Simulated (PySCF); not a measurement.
Problem. What does the PBE0-D3(BJ)/def2-SVP structure of InChI=1S/C3H10O2Si/c1-3(2)5-6-4/h3-4H,6H2,1-2H3 look like in three dimensions?

Solution. 
```
atom  x, y, z in Å
C1    -1.4682   -1.2539   -0.3738
C2    -0.6310   -0.1368    0.2176
C3    -1.3298    1.2107    0.1595
O4     0.5899   -0.0832   -0.4953
Si5    2.0577    0.4341    0.0752
O6     3.2568   -0.5271   -0.5392
H7    -1.6832   -1.0446   -1.4329
H8    -2.4222   -1.3599    0.1639
H9    -0.9269   -2.2096   -0.3179
H10   -0.4204   -0.3771    1.2800
H11   -0.7123    1.9957    0.6232
H12   -1.5137    1.4952   -0.8881
H13   -2.2942    1.1810    0.6889
H14    2.3984    1.8023   -0.3908
H15    1.9831    0.3788    1.5718
H16    3.1461   -1.4750   -0.4191
```

Orientation and origin are arbitrary. Atoms count from 1 in this order. Of the pairs four or more bonds apart, Si5···H11 is among the closest relative to their van der Waals radii: 3.23 Å, 98 % of the sum of Bondi's values. Si5 (oxygen-bound silicon) is distorted tetrahedral (angles from 104.6° to 112.7°).

Bonds between heavy atoms (Å): C1–C2 1.516, C2–C3 1.519, C2–O4 1.415, O4–Si5 1.658, Si5–O6 1.655.

Theory: PBE0-D3(BJ)/def2-SVP geometry optimisation, gas phase (PySCF).

Point group: C1 (no symmetry element, even within 0.4 Å). Whether it is a minimum is left open (no frequencies). One conformer, not necessarily the lowest (C1–C2–O4–Si5 -152°, C2–O4–Si5–O6 142°, O4–Si5–O6–H -53°).

Hardware: one thread of an Arm Neoverse N1, on a shared host. Cost: 3.2 min wall, 0.59 GiB resident at most. This is the geometry optimisation.
